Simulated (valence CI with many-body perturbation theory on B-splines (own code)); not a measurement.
## Cm XCII: E2, E3, M1, M2 decay

Level of theory: valence CI with perturbative core correlation (CI+MBPT): three valence electrons over a frozen Dirac-Fock core [He], radial functions for each j: 11 s, 11 p, 10 d, 8 f, 5 g, 2 h, with the one-electron correlation potential Σ1 (screened to all orders), the two-electron term Σ2, the three-electron term Σ3, Breit, model QED; selected single and double excitations, second order for the rest, scaled by the run's own slope (own B-spline code, finite nucleus).

No measured spectrum was set against this ion. As an estimate, large intervals hold to a few tenths of a per cent, small ones and those within an open d or f shell to about a per cent.

Lines 1 to 50 of 91 in falling wavelength, among levels below 31638 eV, chosen from the decays that carry over 1 % of a level's rate. Wavelengths and rates use the calculated energies. Electric multipoles are in the length gauge, E1 and E2 with the static RPA response of the core. Weak lines are less certain than strong ones. Lines between different terms over intervals too small for the method are left out, as are lines whose strength nearly cancels. The highest levels of a list are the least certain.

Levels are named by their leading jj configuration (3d3/2^4 stands for four electrons in 3d with j = 3/2), which in mixed levels can hold well under half, so a name can repeat and another be missing. Letters in brackets count levels of one name in rising energy.

```
λ vac (Å)                          Upper                       Lower  Type   A (s⁻¹)  Branch %
    2.520     (2s 2p1/2 2p3/2) J=3/2 [a]          (2s 2p1/2^2) J=1/2    M1  6.05e+11      24.4
    2.498         (2s 2p1/2 2p3/2) J=5/2          (2s 2p1/2^2) J=1/2    E2  1.18e+10      40.3
    2.472         (2s 2p3/2 3p3/2) J=7/2      (2s 2p1/2 3p3/2) J=5/2    M1  5.39e+11       1.3
    2.472         (2s 2p3/2 3d5/2) J=9/2      (2s 2p1/2 3d5/2) J=7/2    M1  5.45e+11      23.4
    2.467             (2s 2p3/2^2) J=5/2      (2s 2p1/2 2p3/2) J=5/2    M1  5.06e+11       1.1
    2.456             (2s^2 2p3/2) J=3/2          (2s^2 2p1/2) J=1/2    M1  5.34e+11      37.5
    2.456             (2s^2 2p3/2) J=3/2          (2s^2 2p1/2) J=1/2    E2  1.55e+10       1.1
    2.295         (2s 2p1/2 2p3/2) J=5/2          (2s^2 2p1/2) J=1/2    M2  2.29e+09       7.9
    1.485          (2p1/2^2 5g9/2) J=9/2       (2p1/2^2 3d5/2) J=5/2    E2  6.72e+12       2.2
    1.484     (2s 2p1/2 5g9/2) J=9/2 [b]  (2s 2p1/2 3d5/2) J=5/2 [b]    E2  5.53e+12       1.8
    1.483         (2s 2p1/2 5g9/2) J=7/2      (2s 2p1/2 3d5/2) J=3/2    E2  3.82e+12       1.2
    1.483     (2s 2p1/2 5g9/2) J=9/2 [a]  (2s 2p1/2 3d5/2) J=5/2 [a]    E2  6.34e+12       2.0
    1.482             (2s^2 5g9/2) J=9/2          (2s^2 3d5/2) J=5/2    E2  6.64e+12       2.1
    1.482        (2s 2p1/2 5g9/2) J=11/2      (2s 2p1/2 3d5/2) J=7/2    E2  6.72e+12       2.2
    1.428         (2s 2p1/2 5g7/2) J=5/2      (2s 2p1/2 3d3/2) J=1/2    E2  4.19e+12       1.3
    1.427     (2s 2p1/2 5g7/2) J=7/2 [b]  (2s 2p1/2 3d3/2) J=3/2 [b]    E2  4.35e+12       1.4
    1.426          (2p1/2^2 5g7/2) J=7/2       (2p1/2^2 3d3/2) J=3/2    E2  6.29e+12       2.0
    1.424             (2s^2 5g7/2) J=7/2          (2s^2 3d3/2) J=3/2    E2  6.26e+12       2.0
    1.424     (2s 2p1/2 5g7/2) J=7/2 [a]  (2s 2p1/2 3d3/2) J=3/2 [a]    E2  5.71e+12       1.8
    1.424         (2s 2p1/2 5g7/2) J=9/2      (2s 2p1/2 3d3/2) J=5/2    E2  6.24e+12       2.0
   0.8161     (2s 2p1/2 3p1/2) J=1/2 [a]  (2s 2p1/2 2p3/2) J=3/2 [a]    E2  1.09e+13       1.6
   0.8142     (2s 2p3/2 3p1/2) J=3/2 [a]          (2s 2p3/2^2) J=5/2    E2  6.67e+12       1.0
   0.8140             (2s^2 3p1/2) J=1/2          (2s^2 2p3/2) J=3/2    E2  1.40e+13      31.6
   0.8140             (2s^2 3p1/2) J=1/2          (2s^2 2p3/2) J=3/2    M1  9.98e+11       2.3
   0.7502         (2s 2p3/2 3p3/2) J=7/2          (2s 2p3/2^2) J=3/2    E2  5.56e+11       1.4
   0.7476         (2s 2p1/2 3p3/2) J=5/2  (2s 2p1/2 2p3/2) J=3/2 [b]    E2  1.91e+12       1.9
   0.7430         (2s 2p3/2 3p3/2) J=7/2          (2s 2p3/2^2) J=5/2    E2  5.37e+12      13.4
   0.7425         (2s 2p1/2 3p3/2) J=5/2      (2s 2p1/2 2p3/2) J=5/2    E2  4.17e+12       4.2
   0.7422     (2s 2p1/2 3p3/2) J=3/2 [a]  (2s 2p1/2 2p3/2) J=3/2 [a]    E2  5.54e+12       1.3
   0.7422     (2s 2p3/2 3p3/2) J=1/2 [b]          (2s 2p3/2^2) J=3/2    E2  9.29e+12       4.3
   0.7414             (2s^2 3p3/2) J=3/2          (2s^2 2p3/2) J=3/2    E2  7.57e+12      12.6
   0.7352     (2s 2p3/2 3p3/2) J=1/2 [b]          (2s 2p3/2^2) J=5/2    E2  2.76e+12       1.3
   0.7244         (2s 2p3/2 3d5/2) J=9/2          (2s 2p3/2^2) J=5/2    M2  7.23e+11      31.1
   0.7244         (2s 2p3/2 3d5/2) J=9/2          (2s 2p3/2^2) J=5/2    E3  4.70e+10       2.0
   0.5724         (2s 2p1/2 3p3/2) J=5/2          (2s 2p1/2^2) J=1/2    E2  7.19e+12       7.3
   0.5710         (2s 2p3/2 3p3/2) J=7/2      (2s 2p1/2 2p3/2) J=5/2    E2  3.72e+12       9.3
   0.5710         (2s 2p3/2 3p3/2) J=7/2      (2s 2p1/2 2p3/2) J=5/2    M1  5.14e+11       1.3
   0.5699         (2s 2p3/2 3p3/2) J=7/2  (2s 2p1/2 2p3/2) J=3/2 [a]    E2  6.27e+12      15.6
   0.5695             (2s^2 3p3/2) J=3/2          (2s^2 2p1/2) J=1/2    E2  9.77e+12      16.2
   0.5693     (2s 2p3/2 3p3/2) J=1/2 [b]  (2s 2p1/2 2p3/2) J=3/2 [b]    E2  8.02e+12       3.7
   0.5632             (2s^2 4p1/2) J=1/2          (2s^2 2p3/2) J=3/2    E2  4.67e+12       1.1
   0.5606  (2p1/2 2p3/2 3d3/2) J=5/2 [a]      (2s 2p1/2 2p3/2) J=1/2    E2  1.89e+13       2.5
   0.5602      (2p1/2 2p3/2 3d3/2) J=7/2  (2s 2p1/2 2p3/2) J=3/2 [b]    E2  3.21e+13       8.2
   0.5600         (2s 2p3/2 3d5/2) J=9/2      (2s 2p1/2 2p3/2) J=5/2    M2  4.29e+11      18.4
   0.5600         (2s 2p3/2 3d5/2) J=9/2      (2s 2p1/2 2p3/2) J=5/2    E3  5.93e+10       2.5
   0.5594         (2s 2p1/2 3d3/2) J=5/2          (2s^2 2p1/2) J=1/2    E2  4.69e+13       5.4
   0.5589          (2p1/2^2 3d3/2) J=3/2          (2s 2p1/2^2) J=1/2    E2  6.41e+13       7.0
   0.5589         (2s 2p3/2 3d5/2) J=9/2  (2s 2p1/2 2p3/2) J=3/2 [a]    E3  1.25e+11       5.4
   0.5577  (2p1/2 2p3/2 3d3/2) J=5/2 [a]      (2s 2p1/2 2p3/2) J=5/2    E2  1.67e+13       2.2
   0.5574      (2p1/2 2p3/2 3d3/2) J=7/2      (2s 2p1/2 2p3/2) J=5/2    E2  2.67e+13       6.8
```

The run behind this took 73 s on one thread of Arm Neoverse V2. The host was shared with other jobs, which can slow a run.
